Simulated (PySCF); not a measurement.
# Vertical ionisation of several complexes

Computed with PySCF 2.14.0, PBE0, def2-SVP on the ligands and scalar-relativistic core potentials on the metal (def2; Stuttgart 1997 for actinides; CRENBL for Ra), no spin-orbit coupling, vacuum. One electron is taken off at the relaxed geometry; the lower of the one or two spin states computed is given. Charges are Mulliken's.

The compounds:

```tsv
compound	state	point group	M–first ligand (Å)
[Hf(CN)2]2+	singlet	C2v	2.051
[OsOCl4]2+	singlet	Cs	1.636
[Hg(PH3)]2+	singlet	C3v	2.464
[Lu(mal)]2+	singlet	C2v	1.967
```

Question: Order them by vertical ionisation energy, lowest first.
A. [Hf(CN)2]2+
B. [OsOCl4]2+
C. [Hg(PH3)]2+
D. [Lu(mal)]2+

Answer: D (19.37 eV), B (21.58 eV), A (22.67 eV), C (24.32 eV).

Question: What are the other results?

Answer: 
```
   compound  ionisation energy (eV)  −ε(HOMO) (eV)  state after  change of charge on M (e)  spin on M after (e)
[Hf(CN)2]2+                   22.67          20.59      doublet                       0.27                -0.25
 [OsOCl4]2+                   21.58          19.71      doublet                       0.03                 0.00
[Hg(PH3)]2+                   24.32          21.85      doublet                       0.53                 0.49
[Lu(mal)]2+                   19.37          17.22      doublet                       0.25                 0.02
```

One start shape was tried for each compound. Distances are means of the shortest metal–ligand contacts. Small gap, closed shell not tested for a spin-broken solution: [OsOCl4]2+. Open shells may have lower solutions than those found. Ligands: mal malondialdehyde enolate. Where the spin on M lies well between 0 and 1 the hole is shared, which such functionals overdo.

Time and hardware: 13 timed runs behind this (inputs of 5 to 9 atoms) needed 0.9 s to 2.5 min of wall time each (median 14 s), on 2 to 4 threads of various Arm Neoverse and Intel Xeon processors. The hosts were shared, so the times are rough.
